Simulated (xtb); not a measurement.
Intended: iodoethane (C₂H₅I), singlet, geometry from GFN2-xTB, atoms displaced at random by about 0.06 Å a coordinate, GFN2-xTB (xtb).

Input for xtb:
```
$ xtb mol.xyz --gfn 2 --chrg 0 --uhf 0 --hess --json

# file mol.xyz
8

C     -2.43631858    -0.36375200    -0.26890010
C     -1.06363947    -1.05880069    -0.46465013
I      0.52351071     0.21680605     0.02366693
H     -2.63896652    -0.05403902     0.87079151
H     -3.26396059    -0.99793460    -0.51348345
H     -2.59494611     0.48055581    -0.85046652
H     -0.97677840    -1.95445734     0.13322545
H     -0.93437891    -1.39241481    -1.32715389
```

The log (banner, timings and long lists left out):

```
   ID    Z sym.   atoms
    1    6 C      1, 2
    2   53 I      3
    3    1 H      4-8

           -------------------------------------------------
          |                Calculation Setup                |
           -------------------------------------------------

           -------------------------------------------------
          |                 G F N 2 - x T B                 |
           -------------------------------------------------

          ...................................................
          :                      SETUP                      :
          :.................................................:
          :  # basis functions                  23          :
          :  # atomic orbitals                  22          :
          :  # shells                           12          :
          :  # electrons                        20          :
          :  max. iterations                   250          :
          :  Hamiltonian                  GFN2-xTB          :
          :  restarted?                      false          :
          :  GBSA solvation                  false          :
          :  PC potential                    false          :
          :  electronic temp.          300.0000000     K    :
          :  accuracy                    1.0000000          :
          :  -> integral cutoff          0.2500000E+02      :
          :  -> integral neglect         0.1000000E-07      :
          :  -> SCF convergence          0.1000000E-05 Eh   :
          :  -> wf. convergence          0.1000000E-03 e    :
          :  Broyden damping             0.4000000          :
          :  net charge                          0          :
          :  unpaired electrons                  0          :
          ...................................................

 iter      E             dE          RMSdq      gap      omega  full diag
   1    -10.7359235 -0.107359E+02  0.753E+00    5.62       0.0  T
   2    -10.7484148 -0.124913E-01  0.484E+00    5.19       1.0  T
   3    -10.7466444  0.177038E-02  0.251E+00    5.27       1.0  T
   4    -10.7510970 -0.445255E-02  0.932E-01    5.11       1.0  T
   5    -10.7514632 -0.366249E-03  0.369E-01    5.10       1.0  T
   6    -10.7515250 -0.617955E-04  0.212E-01    5.07       1.0  T
   7    -10.7515512 -0.262164E-04  0.347E-02    5.07       1.0  T
   8    -10.7515515 -0.286834E-06  0.108E-02    5.07       3.3  T
   9    -10.7515515 -0.180732E-07  0.190E-03    5.07      18.6  T
[...]
         :: total energy             -10.605716577993 Eh    ::
[...]
       1    208.97    -0.61199 ( 99.67%)    -0.63267 (  0.33%)    -0.61205
   ------------------------------------------------------------------------

   temp. (K)  partition function   enthalpy   heat capacity  entropy
                                   cal/mol     cal/K/mol   cal/K/mol   J/K/mol
 298.15  VIB   2.09                  760.084      6.134      4.019
         ROT  0.543E+05              888.752      2.981     24.647
         INT  0.114E+06             1648.836      9.115     28.666
         TR   0.188E+28             1481.254      4.968     41.024
         TOT                        3130.0903    14.0832    69.6898   291.5823

       T/K    H(0)-H(T)+PV         H(T)/Eh          T*S/Eh         G(T)/Eh
   ------------------------------------------------------------------------
    298.15    0.498812E-02    0.688856E-01    0.331119E-01    0.357737E-01
   ------------------------------------------------------------------------

         :::::::::::::::::::::::::::::::::::::::::::::::::::::
         ::                  THERMODYNAMIC                  ::
         :::::::::::::::::::::::::::::::::::::::::::::::::::::
         :: total free energy         -10.569942887157 Eh   ::
         ::.................................................::
         :: total energy              -10.605716578071 Eh   ::
         :: zero point energy           0.063897465458 Eh   ::
         :: G(RRHO) w/o ZPVE           -0.028123774545 Eh   ::
         :: G(RRHO) contrib.            0.035773690913 Eh   ::
         :::::::::::::::::::::::::::::::::::::::::::::::::::::
imag cut-off (cm-1) :    5.00
 found            2  significant imaginary frequencies
 writing imag mode distorted coords to xtbhess.xyz
 for further optimization.

           -------------------------------------------------
          | TOTAL ENERGY              -10.605716578071 Eh   |
          | TOTAL ENTHALPY            -10.536830996217 Eh   |
          | TOTAL FREE ENERGY         -10.569942887157 Eh   |
          | GRADIENT NORM               0.241905494283 Eh/α |
          | HOMO-LUMO GAP               5.073628913885 eV   |
           -------------------------------------------------
########################################################################
[WARNING] Runtime exception occurred
-1- hessian_numhess: Hessian on incompletely optimized geometry!
########################################################################

normal termination of xtb
```

Task: Why isn't this the intended calculation, and what should change?

Result: --hess was run on a geometry that wasn't optimised. The run ends without an error, but with the wrong result: -10.60572 Eh against -10.63876 Eh for the correct input (20.73 kcal/mol). Signs: gap 5.07 eV in place of 4.66 eV; gradient norm 0.242 Eh/bohr in place of 0.000 Eh/bohr. Mend: use --ohess.
```diff
-$ xtb mol.xyz --gfn 2 --chrg 0 --uhf 0 --hess --json
+$ xtb mol.xyz --gfn 2 --chrg 0 --uhf 0 --ohess --json
```
